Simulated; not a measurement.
A set of 12 reactions (group exchange), with CCSD(T)/CBS values in kJ/mol:

| reaction | ΔE |
| --- | --- |
| `C[O][Hf]([F])([SeH])[O]C` + `O/C=C(/F)I` → `C[O][Hf]([OH])([SeH])[O]C` + `F/C=C(/F)I` | 78.6 |
| `ClCC1=C[SiH2]1` + `BN=C` → `C=NBCCl` + `C1=C[SiH2]1` | -27.5 |
| `C=NB(C)[SiH3]` + `NC=O` → `CB(N)[SiH3]` + `C=NC=O` | 11.5 |
| `FCBCF` + `[AlH3]` → `FC[BH][AlH2]` + `CF` | 10.2 |
| `CN[Si](O)(F)Cl` + CH₄ → `C[Si](O)(F)Cl` + CH₃NH₂ | 63.9 |
| `CC=C=C=N` + `C[CH2][Mg][CH3]` → `C[CH2][Mg][CH2]C` + `C=C=C=N` | 40.8 |
| `N[Si]1(Cl)CO1` + `CCS` → `C[Si]1(Cl)CO1` + `NCS` | 99.5 |
| `CCOCC#N` + `CC(C)C` → `CC(C)(C)C#N` + `CCOC` | -19.7 |
| `C[Si](C)(N)F` + `CSBO` → `C[Si](N)(F)BO` + `CSC` | 159.7 |
| `COC(F)F` + `C1CO1` → `FC(F)C1CO1` + CH₃OH | 0.9 |
| `CSC=O` + `FB[SiH3]` → `O=CB(F)[SiH3]` + CH₃SH | 28.8 |
| `B[CH2][GaH2]` + `BC=C` → `BBC=C` + `[CH3][GaH2]` | 48.7 |

Isolated molecules relaxed with PBE0-D4/def2-TZVP; ΔE leaves out vibrations. CCSD(T)/CBS is the MP2 limit (def2-TZVPP, def2-QZVPP) plus CCSD(T) − MP2 in def2-TZVPP, frozen cores. This one scheme is used for every species. Double bonds are as drawn, so ΔE can hold a change between cis and trans. Functionals use def2-TZVPP. B3LYP here is the variant with VWN-RPA as its local correlation; programs differ in this. Elements past krypton have def2 core potentials. For Ga, Hf, I, Mg, Se outer-core shells are correlated without core-valence functions, which leaves a few kJ/mol of doubt a bond. Scalar relativity is left out up to krypton. Each species was taken in one conformer, which may not be the lowest. Close contacts that the SMILES don't draw, and that count in the energies: Al···F 2.14 Å in `FC[BH][AlH2]`.

(1) Give the mean, mean absolute and largest difference (level minus CCSD(T)/CBS, kJ/mol) for: PBE-D4, B3LYP-D4, ωB97X-V, B2PLYP, PBE, B3LYP, HF/def2-TZVPP, MP2/def2-TZVPP, SCS-MP2/def2-TZVPP, CCSD/def2-TZVPP, CCSD(T)/def2-TZVPP, HF/def2-QZVPP, HF/CBS(def2), MP2/CBS(def2). (An estimate is asked.)

The largest T1 diagnostic in the set is 0.016, for `C=NC=O` (customary mark 0.02).

CCSD(T)/CBS is a level of theory with its own doubt, and the functionals carry their triple-zeta basis error, so these figures describe this set and don't rank the functionals.

Answers

(1) The calculation gave: 
```
             level  mean  mean absolute  largest
            PBE-D4   2.7            8.5     21.6
          B3LYP-D4   3.2            5.0     14.5
           ωB97X-V   0.4            3.0     -6.6
            B2PLYP   2.9            3.4      8.4
               PBE   2.3            9.0     21.3
             B3LYP   2.5            5.6     14.3
     HF/def2-TZVPP   1.0            6.5     19.6
    MP2/def2-TZVPP   3.6            4.2      8.9
SCS-MP2/def2-TZVPP   1.6            2.7      6.4
   CCSD/def2-TZVPP  -0.5            2.4     -7.1
CCSD(T)/def2-TZVPP   0.1            1.5      3.7
     HF/def2-QZVPP   1.0            6.5     18.9
      HF/CBS(def2)   1.0            6.5     18.8
     MP2/CBS(def2)   3.4            4.4      8.9
```

Wall-clock times of runs on species here (4 to 15 atoms): PBE-D4/def2-TZVPP single point (48 runs), 0.3 to 9.5 s each on 2 to 4 threads, plus one NVIDIA H100 GPU for 6 of the runs; B3LYP-D4/def2-TZVPP single point (48 runs), 0.4 to 11 s each on 2 to 4 threads, plus one NVIDIA H100 GPU for 6 of the runs; wB97X-V/def2-TZVPP single point (48 runs), 0.75 to 16 s each on 2 to 4 threads, plus one NVIDIA H100 GPU for 6 of the runs; MP2/def2-QZVPP single point (42 runs), 4 to 48 s each on 2 to 4 threads, plus one NVIDIA H100 GPU for 7 of the runs; PBE0-D4/def2-TZVP relaxation (48 runs), 0.85 s to 7.2 min each on 2 to 4 threads, plus one NVIDIA H100 GPU for 7 of the runs; PBE0-D4/def2-TZVP vibrational analysis (41 runs), 1.7 s to 5.8 min each on 2 to 4 threads, plus one NVIDIA H100 GPU for 5 of the runs. They ran on various AMD EPYC, Arm Neoverse and Intel Xeon processors (where recorded). Some hosts and some GPUs were shared, so the times are rough. The program was a development build.
